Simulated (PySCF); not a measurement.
Geometry (Å), atoms numbered from 1 in this order:
```xyz
15

Nb   -0.0034   -0.0095   -0.1840
N    -0.0185   -0.0304    2.2418
H    -0.7674   -0.6284    2.5815
H    -0.1601    0.9002    2.6251
H     0.8601   -0.3913    2.6037
C     0.0007   -0.0203   -2.2219
O     0.0014   -0.0295   -3.3902
C     2.1021    0.0072   -0.2857
O     3.2560    0.0260   -0.4310
C    -2.1087    0.0130   -0.2942
O    -3.2625    0.0344   -0.4402
C     0.0116    2.0931   -0.3196
O     0.0277    3.2440   -0.4881
C    -0.0044   -2.1145   -0.3043
O    -0.0064   -3.2656   -0.4727
```

Total charge -1.

Geometry: PBE0-D3(BJ)/def2-SVP; GIAO shifts from PySCF 2.14, gas phase, scalar relativity only through the core potential, averaged over equivalent atoms.

At wB97X-D/pcSseg-1 (def2-TZVP on Nb) (242 basis functions, 85 s wall time on 1 thread of an AMD EPYC 7R43 64-Core, shared host):
```tsv
atoms	δ (ppm)
N2	-13.9
H3/H4/H5	1.02
C6	234.4
C8/C10/C12/C14	225.0
O7	417.0
O9/O11/O13/O15	409.3
```

Shifts are taken against calculated references (same method and geometry level): NH3 for ¹⁵N (σref 263.98); TMS for ¹H (σref 31.38), ¹³C (σref 184.54); H2O for ¹⁷O (σref 333.19).

Problem. Predict the values at PBE0/pcSseg-1 (def2-TZVP on Nb) on the same geometry.

Solution. 
| atoms | δ at PBE0/pcSseg-1 (def2-TZVP on Nb) | change |
| --- | --- | --- |
| N2 | -7.9 | +6.0 |
| H3/H4/H5 | 1.19 | +0.17 |
| C6 | 233.4 | -1.0 |
| C8/C10/C12/C14 | 222.9 | -2.1 |
| O7 | 420.2 | +3.2 |
| O9/O11/O13/O15 | 408.5 | -0.8 |

Scale: ¹⁵N (σref 265.67) vs NH3; ¹H (σref 31.27), ¹³C (σref 184.41) vs TMS; H2O for ¹⁷O (σref 334.56) (reference shieldings calculated alike).

The largest change is at N2 (nitrogen bonded to Nb, 3 H). Cost: 242 basis functions, 92 s wall time on 1 thread of an AMD EPYC 7R43 64-Core, shared host.

Nb is described by an effective core potential, so it has no shielding of its own here; spin–orbit effects on the atoms bonded to it, which can be large, are absent, and the values of these neighbours are rough. Unscaled 17O shifts of doubly bonded oxygen tend to come out too high, by tens of ppm or more. Experimental scales use liquid or dissolved standards, which lie at an offset from isolated NH3 (liquid NH3: subtract about 20 ppm) and H2O (liquid H2O: subtract about 36 ppm).
